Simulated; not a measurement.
Reactions of C3H10AlB, SMILES `B[CH2][Al]([CH3])[CH3]`.

Gas-phase electronic energies from the program, PBE0-D4/def2-TZVP geometries. CCSD(T)/CBS adds triple-zeta CCSD(T) − MP2 to the extrapolated MP2 energy (def2 sets, frozen cores). This one scheme is used for every species. Double bonds are as drawn, so ΔE can hold a change between cis and trans. For Br outer-core shells are correlated without core-valence functions, which leaves a few kJ/mol of doubt a bond. Scalar relativity is left out up to krypton. Each species was taken in one conformer, which may not be the lowest. Close contacts that the SMILES don't draw, and that count in the energies: S···Al 2.52 Å in `[CH3][Al]([CH3])[CH2]S`; F···Al 2.07 Å in `C[CH]([AlH2])[SiH2]F`; Cl···B 2.15 Å in `BC(F)Cl`.

Question: Order these by ΔE at CCSD(T)/CBS, lowest first. (Estimate.)
A. `B[CH2][Al]([CH3])[CH3]` + `F[SiH2][CH2][AlH2]` → `C[CH]([AlH2])[SiH2]F` + `B[CH2][AlH][CH3]`
B. `B[CH2][Al]([CH3])[CH3]` + `F[Si](F)(F)S` → `B[Si](F)(F)F` + `[CH3][Al]([CH3])[CH2]S`
C. `B[CH2][Al]([CH3])[CH3]` + `C=C(O)Br` → `C=C(Br)OC` + `B[CH2][AlH][CH3]`
D. `B[CH2][Al]([CH3])[CH3]` + `N#CO` → `BCOC#N` + `[CH3][AlH][CH3]`
E. `B[CH2][Al]([CH3])[CH3]` + `N=C=O` → `[CH3][Al]([CH3])[N]=C=O` + `BC`
F. `B[CH2][Al]([CH3])[CH3]` + `BC(F)Cl` → `[BH2][Al]([CH3])[CH3]` + `BCC(F)Cl`
G. `B[CH2][Al]([CH3])[CH3]` + `C/C(S)=C/O` → `B/C=C(\C)S` + `[CH3][Al]([CH3])[CH2]O`

Answer: E (-116.4 kJ/mol), A (+53.8 kJ/mol), G (+65.3 kJ/mol), C (+86.7 kJ/mol), F (+107.6 kJ/mol), D (+128.0 kJ/mol), B (+164.6 kJ/mol).

Largest T1 diagnostic: 0.018, for `N=C=O`.

Wall times of runs on species here (4 to 15 atoms): PBE0-D4/def2-TZVP relaxation (21 runs), 12 s to 2.5 min each; PBE0-D4/def2-TZVP vibrational analysis (17 runs), 16 s to 5 min each. They ran on 2 to 4 threads of various AMD EPYC, Arm Neoverse and Intel Xeon processors (where recorded). Some hosts were shared, so the times are rough. The program was a development build.
